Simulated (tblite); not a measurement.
C7H5F2 (doublet state).
Cartesian coordinates in Å at the GFN2-xTB level; atoms count from 1:
```xyz
14
C7H5F2 angstrom
C      1.1264    2.5677   -1.4073
C      0.6736    1.7534   -0.6569
C      0.0746    0.9028    0.3703
F     -0.9081    1.5861    1.0422
C      1.0904    0.1676    1.2940
C      0.5658   -1.0890    0.6498
C     -0.3232   -0.4710   -0.1321
C     -1.3344   -0.8486   -1.1462
F     -1.2815   -2.1907   -1.4180
H      2.1352    0.4058    1.1045
H      0.8650    0.2774    2.3533
H      0.8212   -2.1200    0.8024
H     -1.1564   -0.3136   -2.0883
H     -2.3493   -0.6282   -0.7897
```

Calculated harmonic vibrations of the isolated species, GFN2-xTB (tblite), most abundant isotopes, no scaling. This tight-binding method is rough: wavenumbers can miss measured ones by several per cent, in bad cases by 10 to 20. One conformer, not necessarily the lowest. Open shells enter through the occupations alone, without spin polarisation, and single modes of such species can be off by tens of per cent.

Harmonic wavenumbers (cm⁻¹): 50.4, 103.5, 126.4, 148.1, 180.3, 211.8, 298.3, 335.3, 401.0, 500.4, 552.4, 622.9, 776.1, 785.2, 881.5, 955.7, 957.6, 990.2, 1016.7, 1041.5, 1103.4, 1137.8, 1158.8, 1182.7, 1204.0, 1226.0, 1315.9, 1412.0, 1431.7, 1688.5, 2269.6, 2905.5, 2921.2, 3008.1, 3014.7, 3147.8.

A = 2483, B = 1199, C = 1059 MHz; mass 127.036 u (most abundant isotopes); point group C1, symmetry number 1; spin multiplicity 2.

Problem. What is the zero-point energy?

Solution. ½Σν̃ = 20532 cm⁻¹ = 58.70 kcal/mol.

Problem. Entropy at 273.15 K, 1 bar (ideal gas, RRHO, classical rotation)?

Solution. Translation 40.02, rotation 28.75, vibration 22.79, spin (R ln 2) 1.38: S = 92.9 cal/(mol K).

Problem. And Cp and H(273.15 K) − H(0)?

Solution. Cp = 31.15 cal/(mol K), of which vibrations give 23.21 (their classical limit is 36 R = 71.5); H(273.15 K) − H(0) = 5.49 kcal/mol without the zero-point energy, 3.32 from vibrations.

Problem. What must be added to the electronic energy to get the Gibbs energy at 273.15 K and 1 bar?

Solution. ZPE + [H(273.15 K) − H(0)] − T·S = 58.70 + 5.49 − 25.39 = 38.80 kcal/mol.

Problem. Blend soft modes into free rotors: weight 1/[1 + (100 cm⁻¹/ν̃)⁴] for the oscillator and the rest for a rotor with moment μB/(μ + B), μ = h/(8π²ν), B = 10⁻⁴⁴ kg m². What vibrational entropy results?

Solution. 21.36 cal/(mol K) in place of 22.79, which changes −T·S at 273.15 K by +0.39 kcal/mol.

Problem. How do the functions run with temperature in this model?

Solution. 
| T (K) | S (cal/(mol K)) | Cp (cal/(mol K)) | H − H(0) (kcal/mol) | G − H(0) (kcal/mol) | ln q(vib) |
| --- | --- | --- | --- | --- | --- |
| 100 | 69.3 | 17.8 | 1.24 | -5.69 | 1.37 |
| 200 | 84.1 | 25.6 | 3.42 | -13.41 | 3.69 |
| 300 | 96.0 | 33.2 | 6.36 | -22.43 | 5.95 |
| 500 | 116.2 | 46.6 | 14.42 | -43.71 | 10.27 |
| 800 | 141.0 | 58.6 | 30.38 | -82.45 | 16.26 |
| 1000 | 154.7 | 63.5 | 42.62 | -112.05 | 19.89 |

q(vib) and H(0) count from the zero-point level.

Hindered rotation and anharmonicity are outside this model. Other conformers, if any are populated, would add a mixing term that is left out. The structure is chiral; the term R ln 2 for an equal mix with its mirror image is left out.

Time and hardware: the GFN2-xTB harmonic vibrations run behind this (14 atoms in its input) took 0.44 s of wall time on one thread of Arm Neoverse V1. The host was shared with other jobs.
